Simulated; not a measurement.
The numbers below are computed, except where a source is named.
All-electron atom: Og in [Rn] 5f14 6d10 7s2 7p6 (a chosen configuration; the ground configuration is not known). Level of theory: Dirac Kohn-Sham, LB94 model potential, spin-unpolarised, spherical densities, finite nucleus; Fermi nuclear charge, rms radius 6.14 fm (estimated from 0.836 A^(1/3) + 0.57 fm) (a radial shooting solver on a logarithmic mesh with Libxc functionals).

Radial electron density D(r) = 4 pi r^2 rho(r):

r (bohr)   D(r) (e/bohr)
0.0004264          46.48
0.0005003          55.12
0.0005872          64.93
0.000689           75.98
0.0008021          87.65
0.0009413          101.2
0.001105           115.9
0.001296           131.7
0.001521           148.2
0.001785           165.1
0.002078           180.9
0.002439           196.7
0.002862           210.7
0.003359           221.9
0.003941           229.3
0.004625           232.2
0.005385           230.4
0.006319           223.8
0.007415           213.6
0.008702           202.0
0.01021            192.0
0.01198            186.9
0.01406            189.4
0.01637            199.3
0.01921            215.4
0.02255            231.8
0.02646            241.2
0.03105            238.6
0.03644            225.0
0.04242            209.6
0.04978            203.0
0.05841            213.5
0.06855            235.1
0.08044            248.9
0.0944             238.3
0.1099             209.0
0.129              182.0
0.1513             179.8
0.1776             194.3
0.2084             194.2
0.2446             162.3
0.2847             119.3
0.3341             90.33
0.3921             85.43
0.4601             86.44
0.54               77.51
0.6337             60.43
0.7436             44.33
0.8657             33.62
1.016              25.83
1.192              19.61
1.399              14.34
1.642              10.13
1.927              6.975
2.243              4.791
2.632              3.122
3.089              1.919
3.625              1.074
4.254             0.5258
4.992             0.2156
5.811            0.07531
6.819            0.01923
8.003           0.003597
9.391          0.0004696

D(r) has 5 maxima, at r = 0.00470, 0.0278, 0.0817, 0.192, 0.442 bohr, and minima at 0.0124, 0.0490, 0.141, 0.377 bohr, inside which lie 2.36, 10.40, 30.23, 63.96 electrons.

The run behind this took 2.8 s of wall time on one thread (processor not recorded).
